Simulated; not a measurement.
Reactions of `[AlH2][CH2][SiH2][GeH3]`.

Isolated molecules relaxed with PBE0-D4/def2-TZVP; ΔE leaves out vibrations. CCSD(T)/CBS adds triple-zeta CCSD(T) − MP2 to the extrapolated MP2 energy (def2 sets, frozen cores). This one scheme is used for every species. DFT in def2-TZVPP. For Ge, Se outer-core shells are correlated without core-valence functions, which leaves a few kJ/mol of doubt a bond. Scalar relativity is left out up to krypton. Each species was taken in one conformer, which may not be the lowest. Close contacts that the SMILES don't draw, and that count in the energies: Se···Al 2.70 Å in `[AlH2][CH2][SiH2][SeH]`.

```json
{"reaction": "`[AlH2][CH2][SiH2][GeH3]` + H₂ → `[SiH3][GeH3]` + `[CH3][AlH2]`", "ωB97X-V (kJ/mol)": "-7", "PBE-D4 (kJ/mol)": "6", "r2SCAN-D4 (kJ/mol)": "3", "MP2/CBS(def2) (kJ/mol)": "8", "CCSD(T)/CBS(def2) (kJ/mol)": "0"}
{"reaction": "`[AlH2][CH2][SiH2][GeH3]` + H₂ → `[AlH2][CH2][SiH3]` + GeH₄", "ωB97X-V (kJ/mol)": "0", "PBE-D4 (kJ/mol)": "21", "r2SCAN-D4 (kJ/mol)": "12", "MP2/CBS(def2) (kJ/mol)": "11", "CCSD(T)/CBS(def2) (kJ/mol)": "7"}
{"reaction": "`[AlH2][CH2][SiH2][GeH3]` + `C=C[SiH2]S` → `C=C[SiH2][S][GeH3]` + `[AlH2][CH2][SiH3]`", "ωB97X-V (kJ/mol)": "-28", "PBE-D4 (kJ/mol)": "-13", "r2SCAN-D4 (kJ/mol)": "-20", "MP2/CBS(def2) (kJ/mol)": "-34", "CCSD(T)/CBS(def2) (kJ/mol)": "-26"}
{"reaction": "`[AlH2][CH2][SiH2][GeH3]` + `CCN[SiH3]` → `CC[N]([AlH2])[SiH3]` + `C[SiH2][GeH3]`", "ωB97X-V (kJ/mol)": "-83", "PBE-D4 (kJ/mol)": "-74", "r2SCAN-D4 (kJ/mol)": "-80", "MP2/CBS(def2) (kJ/mol)": "-86", "CCSD(T)/CBS(def2) (kJ/mol)": "-84"}
{"reaction": "`[AlH2][CH2][SiH2][GeH3]` + `FCCF` → `FC[CH2][GeH3]` + `F[SiH2][CH2][AlH2]`", "ωB97X-V (kJ/mol)": "-177", "PBE-D4 (kJ/mol)": "-152", "r2SCAN-D4 (kJ/mol)": "-171", "MP2/CBS(def2) (kJ/mol)": "-202", "CCSD(T)/CBS(def2) (kJ/mol)": "-188"}
{"reaction": "`[AlH2][CH2][SiH2][GeH3]` + `N[SiH2]OC=O` → `O=CO[SiH2][NH][AlH2]` + `C[SiH2][GeH3]`", "ωB97X-V (kJ/mol)": "-96", "PBE-D4 (kJ/mol)": "-83", "r2SCAN-D4 (kJ/mol)": "-92", "MP2/CBS(def2) (kJ/mol)": "-95", "CCSD(T)/CBS(def2) (kJ/mol)": "-95"}
{"reaction": "`[AlH2][CH2][SiH2][GeH3]` + SiH₄ → `[AlH2][CH2][SiH2][SiH3]` + GeH₄", "ωB97X-V (kJ/mol)": "17", "PBE-D4 (kJ/mol)": "15", "r2SCAN-D4 (kJ/mol)": "17", "MP2/CBS(def2) (kJ/mol)": "24", "CCSD(T)/CBS(def2) (kJ/mol)": "21"}
{"reaction": "`[AlH2][CH2][SiH2][GeH3]` + NH₃ → `NC[SiH2][GeH3]` + `[AlH3]`", "ωB97X-V (kJ/mol)": "111", "PBE-D4 (kJ/mol)": "123", "r2SCAN-D4 (kJ/mol)": "127", "MP2/CBS(def2) (kJ/mol)": "128", "CCSD(T)/CBS(def2) (kJ/mol)": "122"}
{"reaction": "`[AlH2][CH2][SiH2][GeH3]` + `C#CN` → `C#[C][AlH2]` + `NC[SiH2][GeH3]`", "ωB97X-V (kJ/mol)": "-3", "PBE-D4 (kJ/mol)": "16", "r2SCAN-D4 (kJ/mol)": "8", "MP2/CBS(def2) (kJ/mol)": "-7", "CCSD(T)/CBS(def2) (kJ/mol)": "-10"}
{"reaction": "`[AlH2][CH2][SiH2][GeH3]` + H₂Se → `[AlH2][CH2][SiH2][SeH]` + GeH₄", "ωB97X-V (kJ/mol)": "-77", "PBE-D4 (kJ/mol)": "-72", "r2SCAN-D4 (kJ/mol)": "-78", "MP2/CBS(def2) (kJ/mol)": "-87", "CCSD(T)/CBS(def2) (kJ/mol)": "-78"}
```

Largest T1 diagnostic: 0.015, for `O=CO[SiH2][NH][AlH2]`.

Wall-clock times of runs on species here (2 to 15 atoms): PBE-D4/def2-TZVPP single point (25 runs), 0.1 to 9.5 s each on 2 to 4 threads, plus one NVIDIA H100 GPU for one of the runs; PBE0-D4/def2-TZVPP single point (25 runs), 0.05 to 10 s each on 2 to 4 threads, plus one NVIDIA H100 GPU for one of the runs; r2SCAN-D4/def2-TZVPP single point (25 runs), 0.2 to 14 s each on 2 to 4 threads, plus one NVIDIA H100 GPU for one of the runs; PBE0-D4/def2-TZVP relaxation (25 runs), 0.15 s to 2.1 min each on 2 to 4 threads, plus one NVIDIA H100 GPU for one of the runs; CCSD(T)/def2-TZVPP single point (25 runs), 0.1 s to 19 min each on 2 to 4 threads, plus one NVIDIA H100 GPU for one of the runs; PBE0-D4/def2-TZVP vibrational analysis (23 runs), 0.15 s to 5.6 min each on 2 to 4 threads, plus one NVIDIA H100 GPU for one of the runs. They ran on various AMD EPYC, Arm Neoverse and Intel Xeon processors (where recorded). Some hosts and some GPUs were shared, so the times are rough. The program was a development build.
